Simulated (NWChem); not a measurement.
System: C$_{5}$H$_{5}$In, singlet; SMILES of its parts [In+].c1cc[cH-]c1

Here is an NWChem input.

```
start job
memory heap 200 mb stack 900 mb global 1100 mb
geometry units angstroms noautoz
  In     0.000000     0.000000     0.972486
  C     -1.063461     0.570876    -1.386799
  C     -0.871563    -0.835001    -1.386799
  C      0.524805    -1.086935    -1.386799
  C      1.195911     0.163238    -1.386799
  C      0.214308     1.187822    -1.386799
  H     -2.023600     1.086348    -1.420232
  H     -1.658505    -1.588858    -1.420232
  H      0.998587    -2.068316    -1.420232
  H      2.275666     0.310568    -1.420232
  H      0.407852     2.260258    -1.420232
end
basis spherical
  * library sto-3g
end
dft
  xc pbe0
  iterations 150
  mulliken
end
task dft energy
```

Excerpt of the output:

```
             Northwest Computational Chemistry Package (NWChem) 7.3.0
             --------------------------------------------------------

 C5V symmetry detected

                             Geometry "geometry" -> ""
                             -------------------------

 Output coordinates in angstroms (scale by  1.889725989 to convert to a.u.)

  No.       Tag          Charge          X              Y              Z
 ---- ---------------- ---------- -------------- -------------- --------------
    1 In                  49.0000    -0.00000000     0.00000000     0.98502548
    2 C                    6.0000    -1.20699993     0.00000000    -1.37425952
    3 C                    6.0000    -0.37298349    -1.14792515    -1.37425952
    4 C                    6.0000     0.97648346    -0.70945676    -1.37425952
    5 C                    6.0000     0.97648346     0.70945676    -1.37425952
    6 C                    6.0000    -0.37298349     1.14792515    -1.37425952
    7 H                    1.0000    -2.29676043     0.00000000    -1.40769252
    8 H                    1.0000    -0.70973800    -2.18434897    -1.40769252
    9 H                    1.0000     1.85811822    -1.35000191    -1.40769252
   10 H                    1.0000     1.85811822     1.35000191    -1.40769252
   11 H                    1.0000    -0.70973800     2.18434897    -1.40769252

 Effective nuclear repulsion energy (a.u.)     481.0378507303

      Symmetry information
      --------------------

 Group name             C5v
 Group number             19
 Group order              10
 No. of unique centers     3

                                 NWChem DFT Module
                                 -----------------

 Summary of "ao basis" -> "ao basis" (spherical)
 ------------------------------------------------------------------------------
       Tag                 Description            Shells   Functions and Types
 ---------------- ------------------------------  ------  ---------------------
 In                          sto-3g                 11       27   5s4p2d
 C                           sto-3g                  3        5   2s1p
 H                           sto-3g                  1        1   1s

      Symmetry analysis of basis
      --------------------------

        a1         16
        a2          1
        e1         24
        e2         16

            General Information
            -------------------
          SCF calculation type: DFT
          Wavefunction type:  closed shell.
          No. of atoms     :    11
          No. of electrons :    84
           Alpha electrons :    42
            Beta electrons :    42
          Charge           :     0
          Spin multiplicity:     1
          Use of symmetry is: on ; symmetry adaption is: on
          Maximum number of iterations: 150
          AO basis - number of functions:    57
                     number of shells:    31
          Convergence on energy requested:  1.00D-06
          Convergence on density requested:  1.00D-05
          Convergence on gradient requested:  5.00D-04

              XC Information
              --------------
                         PBE0 Method XC Functional
                     Hartree-Fock (Exact) Exchange  0.250
          PerdewBurkeErnzerhof Exchange Functional  0.750
            Perdew 1991 LDA Correlation Functional  1.000 local
           PerdewBurkeErnz. Correlation Functional  1.000 non-local

             Grid Information
             ----------------
          Grid used for XC integration:  medium
          Radial quadrature: Mura-Knowles
          Angular quadrature: Lebedev.
          Tag              B.-S. Rad. Rad. Pts. Rad. Cut. Ang. Pts.
          ---              ---------- --------- --------- ---------
          In                  1.55      123           9.0       590
          C                   0.70       49           9.0       434
          H                   0.35       45          11.0       434
          Grid pruning is: on
          Number of quadrature shells:   217
          Spatial weights used:  Erf1

      Superposition of Atomic Density Guess
      -------------------------------------

 Sum of atomic energies:       -5871.00792200

      Non-variational initial energy
      ------------------------------

 Total energy =   -5872.642688
 1-e energy   =   -9093.866241
 2-e energy   =    2740.185703
 HOMO         =      -0.053320
 LUMO         =       0.263946

      Symmetry analysis of molecular orbitals - initial
      -------------------------------------------------

  Numbering of irreducible representations:

     1 a1          2 a2          3 e1          4 e2

  Orbital symmetries:

     1 a1          2 a1          3 a1          4 e1          5 e1
     6 a1          7 a1          8 e1          9 e1         10 a1
    11 e1         12 e1         13 e2         14 e2         15 a1
    16 e1         17 e1         18 e2         19 e2         20 a1
    21 a1         22 e1         23 e1         24 a1         25 e1
    26 e1         27 e2         28 e2         29 a1         30 a1
    31 e1         32 e1         33 e2         34 e2         35 a1
    36 e1         37 e1         38 e2         39 e2         40 a1
    41 e1         42 e1         43 e1         44 e1         45 e2
    46 e2         47 a1         48 a1         49 e2         50 e2
    51 e1         52 e1

     ---------------------------------------------
      Total Density - Mulliken Population Analysis
     ---------------------------------------------

[...]
```

Level: PBE0/STO-3G, non-relativistic. Low-valent species are run as closed-shell singlets; no triplet was tried in these runs. Structure relaxed at the PBE0/def2-SVP (def2 core potentials past Kr) level. No frequency run checked for a minimum.
